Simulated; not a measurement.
Starting geometry of a relaxation: [H9Si4]+ (intended: bonds 9 H–Si, 3 Si–Si), torsions set: Si1-Si2-Si3-Si4 = 60 deg, Si2-Si3-Si4-H11 = 90 deg.

```xyz
13

Si     2.3442     1.3796    -0.3867
Si     0.1443     1.0607    -1.1598
Si    -1.0331    -0.9347    -0.5877
Si    -1.3033    -1.2419     1.7231
H      3.2883     0.2805    -0.1491
H      3.1704     2.5314     0.0260
H     -0.4482     2.3238    -0.6639
H      0.3992     1.3186    -2.5927
H     -2.2483    -0.8142    -1.4107
H     -0.2300    -1.9419    -1.3058
H     -2.5554    -0.6075     2.1240
H     -1.3661    -2.6894     1.9571
H     -0.1617    -0.6647     2.4266
```
Charge +1, spin multiplicity 1.

Method: PBE/def2-TZVP, restricted.

After 46 energy evaluations the energy has fallen by 26.5 kcal/mol and it rearranges. Against the intended bonding: Newly counted as bonds: Si1–H10 (4.30 → 1.69 Å). The end point (C1): minimum.

Final geometry:
Distances (Å): Si1–Si2 2.326, Si1–H5 1.487, Si1–H6 1.488, Si1–H10 1.687, Si2–Si3 2.345, Si2–H7 1.485, Si2–H8 1.484, Si3–Si4 2.371, Si3–H9 1.494, Si3–H10 1.693, Si4–H11 1.490, Si4–H12 1.488, Si4–H13 1.489; angles (°): Si2–Si1–H5 121.4, Si2–Si1–H6 120.1, Si2–Si1–H10 92.9, H5–Si1–H6 116.7, H5–Si1–H10 96.5, H6–Si1–H10 94.1, Si1–Si2–Si3 70.0, Si1–Si2–H7 113.6, Si1–Si2–H8 114.9, Si3–Si2–H7 115.4, Si3–Si2–H8 114.8, H7–Si2–H8 118.8, Si2–Si3–Si4 126.5, Si2–Si3–H9 111.0, Si2–Si3–H10 92.1, Si4–Si3–H9 120.5, Si4–Si3–H10 98.1, H9–Si3–H10 93.4, Si3–Si4–H11 103.7, Si3–Si4–H12 107.0, Si3–Si4–H13 105.5, H11–Si4–H12 113.5, H11–Si4–H13 112.8, H12–Si4–H13 113.4, Si1–H10–Si3 104.8.

Another start of this set ends 1.75 kcal/mol lower at this level (bonds 10 H–Si, 3 Si–Si; C2). Bonds are judged by distance (1.2 times the sum of covalent radii, 1.32 for bridging hydrogen, 1.5 where pieces are held stiffly; atoms across a flat four-ring of two O, N, S or halogen bridges, and doubly bridged s-block atoms, are not joined).
